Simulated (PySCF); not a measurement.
## Telling isomers of C7H8FN apart by NMR

- shieldings: GIAO PBE0/pcSseg-1
- GFN2-xTB structure
- run in PySCF 2.14
- in vacuum, rapidly exchanging positions averaged, no relativistic terms, one conformer

References, each an isolated molecule treated in the same way: TMS for 1H and 13C. Splittings of carbon signals by F and P are missing where no couplings were computed. Where no couplings were computed, multiplicities follow the n + 1 count of equivalent neighbours, and m marks all less simple cases (inequivalent or close neighbours, rings, F or P nearby). Shifts are as computed. Against solution values, carbons near 30 ppm lie about +3 ppm off and those near 130 ppm about +5 ppm. Of 1211 compounds with measured shifts, 218 miss one by over three times the rms of a fit or turn the order of signals round; such compounds aren't used in these exercises. OH and NH positions are gas-phase values without hydrogen bonding to other molecules.

(1) Tabulate the signals of `NCc1cccc(F)c1`, `Cc1cc(F)ccc1N` and their relative energies.

(2) What is the quickest way to tell NCc1cccc(F)c1 from Cc1cc(F)ccc1N?

## Answers

(1) 
| SMILES | carbon types | δC | δH | E rel. (kcal/mol) |
| --- | --- | --- | --- | --- |
| NCc1cccc(F)c1 | 2×C 4×CH 1×CH2 | 173.7, 156.2, 136.7, 127.4, 119.5, 119.1, 54.1 | 7.63 (m, 1H), 7.22 (m, 1H), 7.20 (d, 1H), 7.16 (m, 1H), 3.82 (s, 2H), 0.73 (br s, 2H) | 7.6 |
| Cc1cc(F)ccc1N | 3×C 3×CH 1×CH3 | 164.7, 146.0, 125.0, 123.0, 119.7, 117.4, 20.2 | 7.10 (m, 1H), 7.06 (m, 1H), 6.64 (m, 1H), 3.25 (br s, 2H), 2.18 (s, 3H) | 0.0 |

Energies are electronic energies at PBE0/pcSseg-1 on these geometries, without zero-point or thermal terms, each for the one conformer computed, which needn't be the lowest.

(2) Both give the same number of carbon signals, but DEPT or the intensities differ. The first has an sp3 CH2 bonded to N, on an aromatic ring at 54.1 ppm, the second a methyl carbon on an aromatic ring (CH3) at 20.2 ppm. Their most deshielded carbons lie at 173.7 and 164.7 ppm. In the proton spectra the most deshielded non-exchanging signals are 7.63 (m, 1H) and 7.10 (m, 1H).

Of two timed runs behind this (PBE0/pcSseg-1 NMR shielding; inputs of 17 atoms), the shorter needed 28 s of wall time and the longer 1.7 min, on one thread (processor not recorded).
